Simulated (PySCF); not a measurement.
# Relatives of 1,2-difluorobenzene: proton affinities (298 K, kJ/mol) at the best site tried

These are calculated values, ωB97X-D3(BJ)/def2-TZVP in PySCF (grid level 2) at geometries from PBE0-D3(BJ)/def2-SVP. Enthalpies at 298.15 K use unscaled PBE0-D3(BJ)/def2-SVP harmonic frequencies.

Starting point: 1,2-difluorobenzene, `Fc1ccccc1F` (C6H4F2), 751 (`FC1=CCC=CC1=[F+]`).

```
                                        molecule  value  change     site or products
1,2,4-trifluorobenzene, Fc1ccc(F)c(F)c1 (C6H3F3)    750      -1  FC1=CCC(=[F+])C=C1F
                              Fc1ccccn1 (C5H4FN)    898     147        Fc1cccc[nH+]1
```

Gas phase, one low conformer a species, no spin-orbit coupling; the best conformer of a species may have been missed, which can turn small differences round.

Task: How does the value change on going from the starting point to 1,2,3-trifluorobenzene, `Fc1cccc(F)c1F` (C6H3F3)?

Result: It falls by 4 to 746 (`FC1=C(F)C(=[F+])CC=C1`).

Differences come from unrounded values, so a last digit can differ from that of the printed terms.

Cost: 4 timed runs behind this (inputs of 11 to 12 atoms) took 10 to 64 min of wall time each, on one thread of various Arm Neoverse and Intel Xeon processors. The hosts were shared with other jobs, which can slow a run.
